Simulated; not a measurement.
C8H24N4Ti, SMILES C[N](C)[Ti]([N](C)C)([N](C)C)[N](C)C, multiplicity 1. Heavy atoms are numbered as in [Ti:1]([N:2]([CH3:3])[CH3:4])([N:5]([CH3:6])[CH3:7])([N:8]([CH3:9])[CH3:10])[N:11]([CH3:12])[CH3:13].

These are CAM-B3LYP-D3(BJ)/def2-SVP values and carry that method's errors.

Bond lengths of the relaxed neutral molecule (Å): Ti1–N2 1.896, Ti1–N5 1.896, Ti1–N8 1.896, Ti1–N11 1.896, N2–C3 1.443, N2–C4 1.440, N5–C6 1.443, N5–C7 1.440, N8–C9 1.443, N8–C10 1.440, N11–C12 1.440, N11–C13 1.443.

Task: How do the bond lengths change in the relaxed cation? (The exact figures need the calculation; the answer reports its results.)

Result: 
```csv
bond,neutral (Å),cation (Å)
Ti1–N2,1.896,1.851
Ti1–N5,1.896,1.857
Ti1–N8,1.896,2.124
Ti1–N11,1.896,1.852
N2–C3,1.443,1.452
N2–C4,1.440,1.447
N5–C6,1.443,1.447
N5–C7,1.440,1.452
N8–C9,1.443,1.437
N8–C10,1.440,1.434
N11–C12,1.440,1.449
N11–C13,1.443,1.451
```
